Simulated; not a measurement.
All-electron atom: neutral flerovium in [Rn] 5f14 6d10 7s1 7p3 (a chosen configuration; the ground configuration is not known). All-electron calculation, scalar-relativistic Kohn-Sham, PBE, spin-polarised, spherical densities, finite nucleus; open shells are filled with parallel spins first (spin-orbit coupling, left out, can overturn this in heavy ions); Fermi nuclear charge, rms radius 6.1 fm (estimated from 0.836 A^(1/3) + 0.57 fm). Program: a radial shooting solver on a logarithmic mesh with Libxc functionals.

Normalised radial functions P(r) = r R(r), r in bohr:

| r | 6d down | 7p up |
|---|---|---|
| 0.002198 | 0.0003 | 0.0063 |
| 0.002579 | 0.0004 | 0.0079 |
| 0.003027 | 0.0006 | 0.0100 |
| 0.003552 | 0.0009 | 0.0125 |
| 0.004168 | 0.0013 | 0.0156 |
| 0.004892 | 0.0020 | 0.0194 |
| 0.00574 | 0.0030 | 0.0238 |
| 0.006736 | 0.0045 | 0.0291 |
| 0.007905 | 0.0066 | 0.0352 |
| 0.009352 | 0.0099 | 0.0423 |
| 0.01097 | 0.0145 | 0.0496 |
| 0.01288 | 0.0210 | 0.0569 |
| 0.01511 | 0.0301 | 0.0637 |
| 0.01774 | 0.0426 | 0.0688 |
| 0.02081 | 0.0593 | 0.0710 |
| 0.02442 | 0.0809 | 0.0687 |
| 0.02866 | 0.1078 | 0.0604 |
| 0.03363 | 0.1396 | 0.0445 |
| 0.03947 | 0.1745 | 0.0208 |
| 0.04632 | 0.2085 | -0.0097 |
| 0.05436 | 0.2353 | -0.0433 |
| 0.06379 | 0.2460 | -0.0739 |
| 0.07546 | 0.2284 | -0.0934 |
| 0.08855 | 0.1747 | -0.0908 |
| 0.1039 | 0.0812 | -0.0620 |
| 0.1219 | -0.0445 | -0.0090 |
| 0.1431 | -0.1802 | 0.0558 |
| 0.1679 | -0.2894 | 0.1104 |
| 0.1971 | -0.3303 | 0.1293 |
| 0.2313 | -0.2704 | 0.0957 |
| 0.2714 | -0.1064 | 0.0131 |
| 0.3185 | 0.1244 | -0.0897 |
| 0.3737 | 0.3474 | -0.1665 |
| 0.4386 | 0.4748 | -0.1744 |
| 0.5147 | 0.4415 | -0.0976 |
| 0.6088 | 0.2234 | 0.0475 |
| 0.7145 | -0.1043 | 0.1896 |
| 0.8384 | -0.4578 | 0.2743 |
| 0.9839 | -0.7471 | 0.2632 |
| 1.155 | -0.9121 | 0.1530 |
| 1.355 | -0.9367 | -0.0277 |
| 1.59 | -0.8447 | -0.2333 |
| 1.866 | -0.6821 | -0.4189 |
| 2.19 | -0.4983 | -0.5521 |
| 2.57 | -0.3311 | -0.6166 |
| 3.016 | -0.2001 | -0.6110 |
| 3.539 | -0.1089 | -0.5464 |
| 4.186 | -0.0503 | -0.4373 |
| 4.912 | -0.0209 | -0.3206 |
| 5.765 | -0.0074 | -0.2140 |
| 6.765 | -0.0022 | -0.1294 |
| 7.939 | -0.0005 | -0.0697 |
| 9.316 | -0.0001 | -0.0325 |
| 10.93 | 0.0000 | -0.0129 |

6d down: eigenvalue -18.426 eV, 3 radial nodes at r = 0.116, 0.293, 0.681 bohr, <r> = 1.52 bohr, 90 % of the charge inside 2.24 bohr. 7p up: eigenvalue -4.662 eV, 5 radial nodes at r = 0.0441, 0.125, 0.277, 0.579, 1.33 bohr, <r> = 3.32 bohr, 90 % of the charge inside 4.96 bohr.

Run time: the calculation behind this needed 0.35 s of wall time on one thread of Arm Neoverse V2. The host was shared with other jobs, which can slow a run.
